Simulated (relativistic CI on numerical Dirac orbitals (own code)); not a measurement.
## Energy levels of Th LXVI

These numbers are calculated, not measured: Dirac-Coulomb-Breit CI, KLI orbitals optimised for each configuration, QED by a radiative potential, unscaled Slater integrals (own radial code, finite nucleus).

Configuration list (outside the closed core [Ne]): 3s²3p⁶3d⁷, 3s²3p⁵3d⁸, 3s²3p⁴3d⁹, 3s3p⁶3d⁸, 3p⁶3d⁹, 3s3p⁵3d⁹, 3s²3p⁶3d⁶4s, 3s²3p⁶3d⁶4p, 3s²3p⁴3d⁸4s, 3s²3p⁶3d⁶4d, 3s²3p⁴3d⁸4p, 3s²3p⁵3d⁷4s, 3s²3p⁶3d⁶4f, 3s²3p⁴3d⁸4d, 3s²3p⁵3d⁷4p, 3s3p⁵3d⁸4s, 3s²3p⁶3d⁵4s², 3s3p⁵3d⁸4p, 3s²3p⁵3d⁷4d, 3s²3p⁶3d⁵4s4p, 3s3p⁶3d⁷4s, 3s3p⁵3d⁸4d, 3s²3p⁵3d⁷4f, 3p⁶3d⁸4s, 3s²3p⁶3d⁶5s, 3s²3p⁶3d⁵4s4d, 3s²3p⁶3d⁶5p, 3s²3p⁵3d⁶4s², 3s3p⁶3d⁷4p, 3p⁶3d⁸4p, 3s²3p⁶3d⁶5d, 3s²3p⁶3d⁶5f, 3s3p⁶3d⁶4s², 3s²3p⁵3d⁷5s. Levels of other configurations are missing.

The lowest level is 3s²3p⁶3d⁷ ⁴F9/2, with 54 % of that term; Hund's rules for 3s²3p⁶3d⁷ give ⁴F with J = 9/2, in agreement.

```csv
No.,Configuration,Term,J,E (eV),%,jj configuration (%)
1,3s²3p⁶3d⁷,⁴F,9/2,0.00,54,3d5/2^3 (100)
2,3s²3p⁶3d⁷,²P,3/2,17.32,49,3d5/2^3 (100)
3,3s²3p⁶3d⁷,²D,5/2,27.74,53,3d5/2^3 (99)
4,3s²3p⁶3d⁷,⁴F,7/2,171.51,81,3d3/2^3 3d5/2^4 (100)
5,3s²3p⁶3d⁷,⁴F,9/2,179.09,40,3d3/2^3 3d5/2^4 (99)
6,3s²3p⁶3d⁷,⁴P,3/2,185.05,37,3d3/2^3 3d5/2^4 (100)
7,3s²3p⁶3d⁷,⁴P,5/2,188.18,54,3d3/2^3 3d5/2^4 (99)
8,3s²3p⁶3d⁷,²P,1/2,189.10,51,3d3/2^3 3d5/2^4 (100)
9,3s²3p⁶3d⁷,²H,11/2,189.58,100,3d3/2^3 3d5/2^4 (100)
10,3s²3p⁶3d⁷,²F,7/2,200.41,61,3d3/2^3 3d5/2^4 (99)
11,3s²3p⁶3d⁷,²F,5/2,205.34,58,3d3/2^3 3d5/2^4 (99)
12,3s²3p⁶3d⁷,²D,3/2,230.46,89,3d3/2^3 3d5/2^4 (99)
13,3s²3p⁶3d⁷,⁴F,5/2,351.66,69,3d3/2^2 3d5/2^5 (100)
14,3s²3p⁶3d⁷,⁴P,3/2,357.72,37,3d3/2^2 3d5/2^5 (100)
15,3s²3p⁶3d⁷,²H,9/2,362.27,56,3d3/2^2 3d5/2^5 (100)
16,3s²3p⁶3d⁷,⁴P,1/2,364.85,51,3d3/2^2 3d5/2^5 (100)
17,3s²3p⁶3d⁷,²G,7/2,365.74,47,3d3/2^2 3d5/2^5 (99)
18,3s²3p⁶3d⁷,²D,5/2,399.40,64,3d3/2^2 3d5/2^5 (99)
19,3s²3p⁶3d⁷,²D,3/2,540.38,49,3d3/2 3d5/2^6 (100)
20,3p⁵3d⁸(3F),⁴G°,11/2,619.58,87,3p3/2^3 3d5/2^4 (99)
21,3p⁵3d⁸(1D),²D°,5/2,634.99,56,3p3/2^3 3d5/2^4 (100)
22,3p⁵3d⁸(1D),²F°,7/2,636.80,53,3p3/2^3 3d5/2^4 (99)
23,3p⁵3d⁸(3F),⁴F°,9/2,644.01,57,3p3/2^3 3d5/2^4 (100)
24,3p⁵3d⁸(1D),²P°,1/2,660.29,54,3p3/2^3 3d5/2^4 (99)
25,3p⁵3d⁸(3F),⁴D°,7/2,678.11,43,3p3/2^3 3d5/2^4 (98)
26,3p⁵3d⁸(1S),²P°,3/2,679.69,59,3p3/2^3 3d5/2^4 (99)
27,3p⁵3d⁸(3F),²D°,5/2,681.60,57,3p3/2^3 3d5/2^4 (99)
28,3p⁵3d⁸(1S),²P°,3/2,693.40,44,3p3/2^3 3d5/2^4 (98)
29,3p⁵3d⁸(3F),⁴G°,9/2,801.18,64,3p3/2^3 3d3/2^3 3d5/2^5 (100)
30,3p⁵3d⁸(3F),⁴F°,7/2,808.42,33,3p3/2^3 3d3/2^3 3d5/2^5 (100)
31,3p⁵3d⁸(3P),⁴P°,5/2,823.53,49,3p3/2^3 3d3/2^3 3d5/2^5 (100)
32,3p⁵3d⁸(3F),²D°,3/2,824.31,45,3p3/2^3 3d3/2^3 3d5/2^5 (99)
33,3p⁵3d⁸(3F),⁴D°,5/2,824.47,48,3p3/2^3 3d3/2^3 3d5/2^5 (100)
34,3p⁵3d⁸(3P),²S°,1/2,825.81,35,3p3/2^3 3d3/2^3 3d5/2^5 (100)
35,3p⁵3d⁸(1G),²H°,11/2,827.22,87,3p3/2^3 3d3/2^3 3d5/2^5 (99)
36,3p⁵3d⁸(1G),²G°,7/2,832.81,50,3p3/2^3 3d3/2^3 3d5/2^5 (99)
37,3p⁵3d⁸(3P),⁴D°,5/2,844.15,36,3p3/2^3 3d3/2^3 3d5/2^5 (98)
38,3p⁵3d⁸(1G),²G°,7/2,849.22,36,3p3/2^3 3d3/2^3 3d5/2^5 (97)
39,3p⁵3d⁸(3P),⁴S°,3/2,851.39,41,3p3/2^3 3d3/2^3 3d5/2^5 (99)
40,3p⁵3d⁸(1G),²G°,9/2,852.88,64,3p3/2^3 3d3/2^3 3d5/2^5 (100)
41,3p⁵3d⁸(3P),²D°,3/2,865.17,55,3p3/2^3 3d3/2^3 3d5/2^5 (98)
42,3p⁵3d⁸(1G),²F°,5/2,869.54,74,3p3/2^3 3d3/2^3 3d5/2^5 (100)
43,3p⁵3d⁸(3P),²P°,1/2,870.82,64,3p3/2^3 3d3/2^3 3d5/2^5 (98)
44,3p⁵3d⁸(3F),⁴D°,3/2,999.92,29,3p3/2^3 3d3/2^2 3d5/2^6 (99)
45,3p⁵3d⁸(3F),²G°,7/2,1010.53,37,3p3/2^3 3d3/2^2 3d5/2^6 (98)
```

Energies count from the lowest computed level; ° marks odd parity. Percentages are summed over parent terms; the parents shown are those of the largest component, closed shells are left out there. Filled j subshells are mostly left out of the jj labels.

The mean weight of the leading LS term, summed over parents, in these 45 levels is 55 %, and that of the leading jj configuration (from the same eigenvectors) 99 %, so jj coupling describes them better and the LS labels are nominal.

At this charge energies of transitions that change n are usually good to better than 1 %, and those within a shell (Δn = 0) to a few per cent.

LS names give the leading component of a level, which can be under half, so a name can repeat, a term be missing and a line seem to break the LS rules.

Timing: the run behind this took 11 s (wall time) on one thread (processor not recorded).
